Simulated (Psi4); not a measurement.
Psi4 was given this input:
```
memory 2 GB

molecule mol {
0 1
Cl    2.164304    0.650631   -0.024884
C     0.968681   -0.568927   -0.034553
C    -0.332364   -0.292371   -0.001418
Cl   -0.967282    1.297247    0.054353
Cl   -1.500229   -1.550861   -0.012694
H     1.336608   -1.581513   -0.069361
}

set {
  basis cc-pvdz
  reference rhf
}

energy('mp2')
print_variables()
```

Task: What does this run give for the MP2 correlation energy, nuclear repulsion energy?

Result: 
The MP2 correlation energy is -0.6950 Eh and the nuclear repulsion energy comes out as 319.6643 Eh.
